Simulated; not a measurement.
The numbers below are computed, except where a source is named.
Ionisation ladder of neptunium, from Np LXXXIX to Np XCIII. Each ion is in the ground configuration listed by NIST, and IE = E(next ion) - E(this ion), with E = 0 for the bare nucleus. Level of theory: Dirac Kohn-Sham, BLYP, spin-unpolarised, spherical densities, finite nucleus; open shells fill j = l - 1/2 first; Fermi nuclear charge, rms radius 5.7436 fm (a radial shooting solver on a logarithmic mesh with Libxc functionals).

\begin{tabular}{lrrrrrrrrr}
species & configuration & E (hartree) & IE, Delta-SCF (eV) & -e(HOMO) (eV) & HOMO & <r> HOMO (bohr) & IE, NIST (eV) & kind & error (eV) \\ \hline
Np LXXXIX & [He] 2s2 2p1 & -13554.2288 & 32613 & 32344 & 2p1/2 & 0.0432 & 32500 & theory & +113.1 \\
Np XC & [He] 2s2 & -12355.7199 & 33391 & 33182 & 2s1/2 & 0.0536 & 33300 & theory & +91.2 \\
Np XCI & [He] 2s1 & -11128.6164 & 33794 & 33598 & 2s1/2 & 0.0534 & 33722 & theory & +72.1 \\
Np XCII & [He] & -9886.6987 & 133696 & 132821 & 1s1/2 & 0.0134 & 132911 & theory & +785.4 \\
Np XCIII & 1s1 & -4973.4482 & 135334 & 134558 & 1s1/2 & 0.0133 & 135202 & theory & +132.4 \\
\end{tabular}

Reference values: NIST Atomic Spectra Database (exp. = measured, semi-emp. = semi-empirical, theory = theoretical value adopted there). Errors are taken from the NIST values before rounding. The ionisation energy per charge of the ion left behind rises most, in proportion, at Np XCII ([He]), from 371.37 to 1453.2 eV. Spin polarisation and multiplet splitting are left out, so open shells lie too high by an amount that depends on their filling.

Beside tabulated values, note that spin-unpolarised runs miss the spin-polarisation part of the exchange energy of open shells.

Timing: 5 timed runs behind this took 0.02 to 0.03 s of wall time each (median 0.02 s), on one thread (processor not recorded).
